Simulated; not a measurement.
Cost and result for the atomization energy of `O[CH2][GaH][OH]` (9 atoms, 8 bonds).

Z-matrix (Å, degrees):
```
C
Ga 1 1.994
O 1 1.425 2 111.7
H 1 1.097 2 112.7 3 -126.7
H 1 1.094 2 108.5 3 116.7
O 2 1.792 1 112.5 3 -5.4
H 2 1.560 1 132.4 3 173.9
H 3 0.959 1 108.5 2 -74.4
H 6 0.961 2 110.9 1 -6.2
```

Charge 0, multiplicity 1. Correlated methods include outer-core shells of Ga, which these sets cover unevenly. Scalar relativity is left out up to krypton. The structure was optimised at the PBE0-D4/def2-TZVP level. It is one conformer, not always the lowest. Program: an electronic-structure code. All runs use 4 threads of an Arm Neoverse V2 on a shared host. Times are those of one run each, without the atoms' runs, and a repeat can differ threefold. Electronic energies, without spin–orbit coupling; frozen cores. CCSD(T)/CBS adds CCSD(T) − MP2 in def2-TZVPP to the MP2 limit, and its time is that of the two runs behind it. T1 = 0.014. With those shells the extrapolation isn't a true limit. B3LYP takes the VWN-RPA correlation (the form of Gaussian; ORCA's B3LYP/G).

CCSD(T)/CBS is a level of theory with its own doubt, some kJ/mol a heavy atom from the limit and from the frozen cores, so smaller differences don't rank the functionals.

```json
{"level": "LDA (SPW92)/def2-TZVPP", "functions": "211", "wall time": "0.9 s", "atomization (kJ/mol)": "3533.0", "difference from CCSD(T)/CBS": "477.7", "per bond": "59.7"}
{"level": "revPBE-D4/def2-TZVPP", "functions": "211", "wall time": "1.5 s", "atomization (kJ/mol)": "3000.3", "difference from CCSD(T)/CBS": "-55.0", "per bond": "-6.9"}
{"level": "BLYP-D4/def2-TZVPP", "functions": "211", "wall time": "1.5 s", "atomization (kJ/mol)": "3022.7", "difference from CCSD(T)/CBS": "-32.6", "per bond": "-4.1"}
{"level": "PBE0-D4/def2-TZVPP", "functions": "211", "wall time": "2 s", "atomization (kJ/mol)": "3011.7", "difference from CCSD(T)/CBS": "-43.6", "per bond": "-5.4"}
{"level": "CAM-B3LYP-D4/def2-TZVPP", "functions": "211", "wall time": "2.4 s", "atomization (kJ/mol)": "3040.9", "difference from CCSD(T)/CBS": "-14.4", "per bond": "-1.8"}
{"level": "B3LYP-D4/def2-TZVPP (with forces)", "functions": "211", "wall time": "3 s", "atomization (kJ/mol)": "3012.7", "difference from CCSD(T)/CBS": "-42.6", "per bond": "-5.3"}
{"level": "r2SCANh-D4/def2-TZVPP", "functions": "211", "wall time": "3.7 s", "atomization (kJ/mol)": "3014.9", "difference from CCSD(T)/CBS": "-40.4", "per bond": "-5.0"}
{"level": "B2PLYP/def2-TZVPP", "functions": "211", "wall time": "3.7 s", "atomization (kJ/mol)": "2997.4", "difference from CCSD(T)/CBS": "-57.9", "per bond": "-7.2"}
{"level": "CCSD(T)/def2-SVP", "functions": "99", "wall time": "4.1 s", "atomization (kJ/mol)": "2849.0", "difference from CCSD(T)/CBS": "-206.3", "per bond": "-25.8"}
{"level": "B97M-V/def2-TZVPP", "functions": "211", "wall time": "7 s", "atomization (kJ/mol)": "3028.2", "difference from CCSD(T)/CBS": "-27.1", "per bond": "-3.4"}
{"level": "MP2/def2-QZVPP", "functions": "410", "wall time": "15 s", "atomization (kJ/mol)": "3087.7", "difference from CCSD(T)/CBS": "32.4", "per bond": "4.1"}
{"level": "CCSD(T)/def2-TZVPP", "functions": "211", "wall time": "85 s", "atomization (kJ/mol)": "2975.4", "difference from CCSD(T)/CBS": "-79.9", "per bond": "-10.0"}
{"level": "CCSD(T)/CBS(def2)", "functions": "–", "wall time": "100 s", "atomization (kJ/mol)": "3055.3", "difference from CCSD(T)/CBS": "0.0", "per bond": "0.0"}
```

From BLYP to BHLYP (50 % exact exchange), in def2-TZVPP and without D4, the atomization energy moves by −113.2 kJ/mol: exact exchange takes away binding that semilocal exchange gives to molecules. At CCSD(T), def2-SVP lies −206.3 kJ/mol from the extrapolated value and def2-TZVPP −79.9 kJ/mol: correlation converges slowly with the basis, and small sets miss more of it in the bonded molecule than in its fragments. In def2-TZVPP, CCSD(T) changes the Hartree–Fock value by +895.5 kJ/mol (the triples alone add +50.8 kJ/mol) and MP2 changes it by +960.4 kJ/mol; breaking electron pairs costs correlation energy, which Hartree–Fock lacks.
